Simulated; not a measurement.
All-electron atom: Np4+ in [Rn] 5f3.

Method: scalar-relativistic Kohn-Sham, OLYP, spin-polarised, spherical densities, point nucleus; open shells are filled with parallel spins first (spin-orbit coupling, left out, can overturn this in heavy ions); computed with a radial shooting solver on a logarithmic mesh with Libxc functionals.

Energy parts (eV):
total: -782981.70
kinetic: 926489.99
electron-nucleus: -1983563.01
Hartree: 287413.38
exchange-correlation: -13322.05

Orbitals (lengths in bohr, moments of r in powers of bohr; r(90%) holds 90 % of the orbital's charge):
| orbital | occ. | eigenvalue (eV) | r(90%) |
|---|---|---|---|
| 1s down | 1 | -119257.5 | 0.0249 |
| 1s up | 1 | -119257.5 | 0.0249 |
| 2s up | 1 | -22433.64 | 0.0881 |
| 2s down | 1 | -22433.63 | 0.0881 |
| 2p up | 3 | -18560.80 | 0.0862 |
| 2p down | 3 | -18560.79 | 0.0862 |
| 3s up | 1 | -5717.293 | 0.214 |
| 3s down | 1 | -5716.955 | 0.214 |
| 3p up | 3 | -4645.727 | 0.224 |
| 3p down | 3 | -4645.374 | 0.224 |
| 3d up | 5 | -3736.247 | 0.211 |
| 3d down | 5 | -3735.971 | 0.211 |
| 4s up | 1 | -1497.481 | 0.449 |
| 4s down | 1 | -1497.248 | 0.449 |
| 4p up | 3 | -1147.659 | 0.490 |
| 4p down | 3 | -1147.459 | 0.490 |
| 4d up | 5 | -802.5381 | 0.520 |
| 4d down | 5 | -802.3176 | 0.520 |
| 4f up | 7 | -438.4852 | 0.537 |
| 4f down | 7 | -438.1464 | 0.536 |
| 5s up | 1 | -366.6285 | 0.920 |
| 5s down | 1 | -365.5245 | 0.918 |
| 5p up | 3 | -257.8380 | 1.04 |
| 5p down | 3 | -256.3650 | 1.04 |
| 5d up | 5 | -144.9507 | 1.25 |
| 5d down | 5 | -143.0691 | 1.24 |
| 6s up | 1 | -88.1287 | 1.98 |
| 6s down | 1 | -86.1246 | 1.99 |
| 6p up | 3 | -60.3127 | 2.39 |
| 6p down | 3 | -58.8318 | 2.42 |
| 5f up | 3 | -42.6877 | 1.96 |
| 5f down | 0 | -40.6717 | 2.00 |
| 6d up | 0 | -33.5063 | 3.37 |
| 6d down | 0 | -32.8064 | 3.43 |
| 7s up | 0 | -31.5370 | 4.22 |
| 7s down | 0 | -31.2133 | 4.25 |
| 7p up | 0 | -24.5855 | 4.94 |
| 7p down | 0 | -24.3443 | 4.97 |

The highest occupied level is 5f up at -42.688 eV. Spin moment in Bohr magnetons: 3. For comparison, the ionisation energy in NIST's Atomic Spectra Database is 48 eV (theoretical). In exact Kohn-Sham theory the highest level is minus the ionisation energy, but local and semilocal functionals leave it too shallow, through self-interaction and a potential that decays too fast; potentials with the right tail come closer. The density falls to 0.001 e/bohr^3 at r = 3.39 bohr.

Cost: the calculation behind this took 0.51 s (wall time) on one thread (processor not recorded).
